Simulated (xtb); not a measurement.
HKO (SMILES [OH][K]), singlet, from a rough starting geometry (GFN-xTB shapes and energies of metal compounds can be far from the true ones).

Here is a job for xtb.
```
$ xtb mol.xyz --gfn 2 --opt vtight --json

# file mol.xyz
3

K     -1.15142255    -0.75757796    -0.97974648
O      0.41809462    -0.06468660     0.34080654
H      0.78069812     0.75091815     0.66925796
```

Q: Estimate the total energy at the end of the optimisation that GFN2-xTB (xtb 6.7.1) returns for this input.

A: -4.754913 Ha

Q: What dipole moment does GFN2-xTB give?

A: 5.74 D

Q: Give the HOMO-LUMO gap at the level GFN2-xTB.

A: 0.83 eV
